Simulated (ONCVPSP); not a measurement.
**Before and after: ONCV potential for americium (Am)**

```
Element                 : Am (Z = 95)
Generator               : ONCVPSP 4.0.1
Type                    : optimised norm-conserving Vanderbilt (ONCV)
Functional              : LDA (Perdew-Wang 92)
Relativity              : scalar-relativistic
Frozen core             : [Xe] 4f14 5d10
Valence charge          : 17
Reference configuration : 5f7 6s2 6p6 6d1 7s1
Partial waves           : 6s+7s: rc 1.85 bohr, ncon 3, nbas 7, qcut 4.9 1/bohr, 2 projectors; 6p: rc 2.10 bohr, ncon 4, nbas 7, qcut 5.6 1/bohr, 1 projector; 6d: rc 4.00 bohr, ncon 4, nbas 9, qcut 3.2 1/bohr, 2 projectors, debl 3.6 Ha; 5f: rc 1.20 bohr, ncon 5, nbas 10, qcut 9.1 1/bohr, local
Local potential         : the f channel
Core correction         : Teter function, fcfact 5.5, rcfact 1.3
```

All-electron outer shells of the reference configuration (LDA (PZ), scalar-relativistic, ld1.x):

```csv
shell,level (eV),outermost node (bohr),outermost maximum (bohr)
5d,-110.78,0.41,0.75
6s,-50.59,0.73,1.26
6p,-22.58,0.83,1.52
7s,-3.95,1.66,3.43
5f,-2.25,0.41,0.96
6d,-1.17,1.01,2.51
```

Change: d: debl 0.5.

Cutoffs: the cutoffs (Ha) at which the residual kinetic energy of the hardest occupied pseudo-wave falls to 1 and 0.1 mHa per electron; they do not see the model core or the augmentation charge, which bear on the density cutoff. Errors are all-electron minus pseudo energies relative to the spin-unpolarised reference configuration.

Q: How do hardness, ghosts and transferability respond?

A: The potential gets neither clearly harder nor softer (253 Ha and 293 Ha → 253 Ha and 293 Ha); both files keep a bound ghost (d, p, s); the errors of the 3 common tests hardly move; the range in which the d phases agree widens (upper end 0.1 → 2.0).

```tsv
quantity	base	changed
cutoff, loose	253 Ha	253 Ha
cutoff, tight	293 Ha	293 Ha
bound ghosts	s, p, d	s, p, d
GHOST(+) flags under 300 eV	s at 78.7 eV	s at 78.7 eV
tests with a reliable result	3 of 4	3 of 4
error for 5f7 6s2 6p6 6d0 7s2, meV [ΔE -2.75 eV]	+5.3	+5.3
error for 5f7 6s2 6p6 6d0 7s1, meV [ΔE 3.90 eV]	+4.2	+4.0
error for 5f7 6s2 6p6 6d0 7s1.5, meV [ΔE -0.08 eV]	+4.7	+4.5
s: phases at 1.88 bohr within 0.05 rad from the reference energy up to (Ha; the scan ends near 5)	1.8	1.8
p: phases at 2.13 bohr within 0.05 rad from the reference energy up to (Ha; the scan ends near 5)	0.9	0.9
d: phases at 4.06 bohr within 0.05 rad from the reference energy up to (Ha; the scan ends near 5)	0.1	2.0
f: phases at 1.22 bohr within 0.05 rad from the reference energy up to (Ha; the scan ends near 5)	to the end of the scan	to the end of the scan
rms error of d²Exc/dni dnj with the model core, mHa	1.14	1.14
```

 A true bound ghost makes a file unfit for plane-wave use even where its test errors are small: the radial tests pick states by their node count and pass the ghost by.

The phases are scanned on a grid, which can step over a narrow ghost, so a range of agreement may be shorter than given.

Of two timed runs behind this, the shorter took 5.5 s of wall time and the longer 5.7 s, on one thread (processor not recorded).
